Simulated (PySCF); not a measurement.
Geometry:
```json
{"atom": "F1", "x (Å)": "-1.527", "y (Å)": "1.501", "z (Å)": "-0.900"}
{"atom": "C2", "x (Å)": "-1.542", "y (Å)": "1.430", "z (Å)": "0.435"}
{"atom": "F3", "x (Å)": "-2.816", "y (Å)": "1.465", "z (Å)": "0.826"}
{"atom": "F4", "x (Å)": "-0.949", "y (Å)": "2.545", "z (Å)": "0.886"}
{"atom": "P5", "x (Å)": "-0.617", "y (Å)": "-0.066", "z (Å)": "1.159"}
{"atom": "C6", "x (Å)": "0.803", "y (Å)": "-0.011", "z (Å)": "0.018"}
{"atom": "C7", "x (Å)": "2.029", "y (Å)": "-0.796", "z (Å)": "0.409"}
{"atom": "C8", "x (Å)": "2.047", "y (Å)": "0.688", "z (Å)": "0.506"}
{"atom": "C9", "x (Å)": "-1.620", "y (Å)": "-1.368", "z (Å)": "0.204"}
{"atom": "F10", "x (Å)": "-2.884", "y (Å)": "-1.430", "z (Å)": "0.625"}
{"atom": "F11", "x (Å)": "-1.064", "y (Å)": "-2.569", "z (Å)": "0.420"}
{"atom": "F12", "x (Å)": "-1.646", "y (Å)": "-1.189", "z (Å)": "-1.121"}
{"atom": "H13", "x (Å)": "0.555", "y (Å)": "0.063", "z (Å)": "-1.037"}
{"atom": "H14", "x (Å)": "2.000", "y (Å)": "-1.369", "z (Å)": "1.324"}
{"atom": "H15", "x (Å)": "2.583", "y (Å)": "-1.274", "z (Å)": "-0.384"}
{"atom": "H16", "x (Å)": "2.028", "y (Å)": "1.138", "z (Å)": "1.488"}
{"atom": "H17", "x (Å)": "2.613", "y (Å)": "1.253", "z (Å)": "-0.218"}
```

How the numbers were obtained: structure optimised with GFN2-xTB, NMR shieldings at PBE0/pcSseg-1/GIAO, in PySCF (one computed conformer, fast rotation and ring inversion assumed for equivalent nuclei, no relativistic terms, isolated molecule).

Referencing at the same level of theory: ¹³C (σ = 186.93 ppm) and ¹H (σ = 31.72 ppm) against TMS; CFCl3 for ¹⁹F (σ = 170.95 ppm); ³¹P (σ = 318.38 ppm) vs H3PO4.

```tsv
atoms	nucleus	count	Hirshfeld charge	δ (ppm)
H14/H16	¹H	2	0.05	0.76
P5	³¹P	1	0.14	?
H13	¹H	1	0.04	1.78
C2/C9	¹³C	2	0.21	138.5
C7/C8	¹³C	2	-0.08	?
H15/H17	¹H	2	0.06	1.11
F1/F3/F4/F10/F11/F12	¹⁹F	6	-0.09	-69.5
C6	¹³C	1	-0.10	5.7
```

Q: Complete the table.

A: 
- C7/C8: 5.8 ppm, three-membered-ring carbon; carbons of three-membered rings are unusually shielded
- P5: 1.9 ppm, phosphorus bonded to 3 C

Shifts are as computed. Against solution values, carbons near 30 ppm lie about +3 ppm off and those near 130 ppm about +5 ppm. Of 1211 compounds with measured shifts, 218 miss one by over three times the rms of a fit or turn the order of signals round; such compounds aren't used in these exercises. Unscaled 19F shifts against computed CFCl3 carry errors that often reach 10 to 50 ppm. Experimental scales use liquid or dissolved standards, which lie at an offset from isolated H3PO4.

Time and hardware: the PBE0/pcSseg-1 NMR shielding run behind this (17 atoms in its input) took 41 s of wall time on one thread of Arm Neoverse V2, with a peak memory of 1.1 GiB. The host was shared with other jobs.
